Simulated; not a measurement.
Reactions of `C=CCC(C)C`.

Calculated with an electronic-structure code (gas phase, PBE0-D4/def2-TZVP geometries, no zero-point term in ΔE). CCSD(T)/CBS is the MP2 limit (def2-TZVPP, def2-QZVPP) plus CCSD(T) − MP2 in def2-TZVPP, frozen cores. This one scheme is used for every species. Double bonds are as drawn, so ΔE can hold a change between cis and trans. def2 core potentials past Kr. For Br, Hf outer-core shells are correlated without core-valence functions, which leaves a few kJ/mol of doubt a bond. Scalar relativity is left out up to krypton. One conformer a species, not always the lowest.

(1) Order these by ΔE at CCSD(T)/CBS, lowest first. (Estimate.)
A. `C=CCC(C)C` → `C/C=C(/C)CC`
B. `C=CCC(C)C` + `[NH2][Hf]([F])([Cl])[Cl]` → `CC(C)[NH][Hf]([F])([Cl])[Cl]` + propene
C. `C=CCC(C)C` → `C/C=C\CCC`
D. `C=CCC(C)C` + H₂O → `CC(C)CO` + ethylene
E. `C=CCC(C)C` + `ClBCl` → `C=CCB(Cl)Cl` + propane
F. `C=CCC(C)C` + silanol → `CC(C)O[SiH3]` + propene
G. `C=CCC(C)C` + `F/C=C/Br` → `C/C(F)=C/Br` + `C=CCCC`

Largest T1 diagnostic: 0.014, for `[NH2][Hf]([F])([Cl])[Cl]`.

## Answers

(1) E (-42.3 kJ/mol), G (-25.5 kJ/mol), A (-11.0 kJ/mol), C (-1.6 kJ/mol), B (+15.9 kJ/mol), F (+31.1 kJ/mol), D (+57.0 kJ/mol).

Wall times of runs on species here: PBE0-D4/def2-TZVP vibrational analysis (11 runs), 0.8 s to 4.1 min each. They ran on 2 to 4 threads of various AMD EPYC, Arm Neoverse and Intel Xeon processors (where recorded), plus one NVIDIA H100 GPU for one of the runs. Some shared hosts and GPUs; development build.
